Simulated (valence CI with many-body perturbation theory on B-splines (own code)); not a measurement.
Hs XCV: one-electron terms

Level of theory: relativistic CI+MBPT: four valence electrons over a frozen Dirac-Fock core [Ne], a basis of 11 s, 11 p, 9 d, 7 f, 5 g, 2 h, 1 i functions for each j, with the one-electron correlation potential Σ1 (screened to all orders), the two-electron term Σ2, the three-electron term Σ3, Breit, model QED; selected single and double excitations, second order for the rest (own B-spline code, finite nucleus).

No measured spectrum was set against this ion. As an estimate, large intervals hold to a few tenths of a per cent, small ones and those within an open d or f shell to about a per cent.

These are the spectroscopic orbitals of the CI (the correlating ones are not listed), shaped by the core and the other valence electrons. h is the expectation value of the core's Dirac-Fock operator, without the valence repulsion; Σ1 is computed up to l = 3 at one energy for each symmetry, that of its lowest orbital but kept below the first core excitation, so for empty shells it is not the orbital's own correlation shift; Breit and QED include the response of the core.

```csv
Orbital,h (hartree),Σ1 (cm⁻¹),Breit (cm⁻¹),QED (cm⁻¹),⟨r⟩ (bohr)
3s1/2,-679.24,-9930,212917,185166,0.1075
4s1/2,-362.23,-3301,79489,72701,0.2039
5s1/2,-223.94,-1507,37036,35162,0.3324
6s1/2,-151.82,-818,20439,19600,0.4922
3p1/2,-668.42,-13781,359609,45892,0.09915
4p1/2,-357.85,-4589,134656,17728,0.1967
5p1/2,-221.78,-2114,61901,8601,0.3259
6p1/2,-150.61,-1153,34231,4803,0.4866
3p3/2,-575.33,-8403,137938,43566,0.1178
4p3/2,-319.96,-3112,55134,17884,0.2218
5p3/2,-202.89,-1502,33222,8985,0.3577
6p3/2,-139.88,-842,18876,5134,0.5249
3d3/2,-564.04,-11709,133432,-574,0.09926
4d3/2,-315.65,-3499,50848,553,0.2046
5d3/2,-200.78,-1590,24673,438,0.3415
3d5/2,-546.24,-8362,62520,7089,0.1044
4d5/2,-307.97,-2455,22792,3583,0.2110
5d5/2,-196.83,-1118,11563,1951,0.3493
4f5/2,-305.93,-2558,4871,-1012,0.1820
5f5/2,-195.81,-1263,3384,-501,0.3210
4f7/2,-302.59,-2227,1829,761,0.1852
5f7/2,-194.09,-1085,1247,407,0.3247
5g7/2,-193.91,,112,-295,0.2841
5g9/2,-192.91,,34.5,228,0.2865
```

Among the shells of the start configuration 3s2 3p2, Σ1 is largest in size for 3p1/2, where it is 0.0094 % of h.

Lowest root of each symmetry, sizes in configuration state functions:

```csv
J,Parity,Roots,Reference,Variational,Second order,Change by selected CI (cm⁻¹),Change by second order (cm⁻¹)
0,even,9,34,16435,21598,-27880,0
1,even,11,65,39590,39385,-22571,-4
2,even,17,89,39993,89516,-23275,-45
3,even,10,64,39999,85507,-28730,-33
4,even,6,44,39998,99833,-23764,-39
5,even,2,17,22714,66462,-21688,-14
0,odd,5,30,14046,14686,-19745,-2
1,odd,10,79,38306,40998,-26107,-2
2,odd,11,96,40000,73116,-22907,-16
3,odd,7,83,39996,104054,-27447,-26
4,odd,2,54,34347,84881,-20553,-8
5,odd,1,26,19361,79144,-27825,-17
```

Timing: the calculation behind this took 3.3 min of wall time on one thread of Arm Neoverse V1. The host was shared with other jobs.
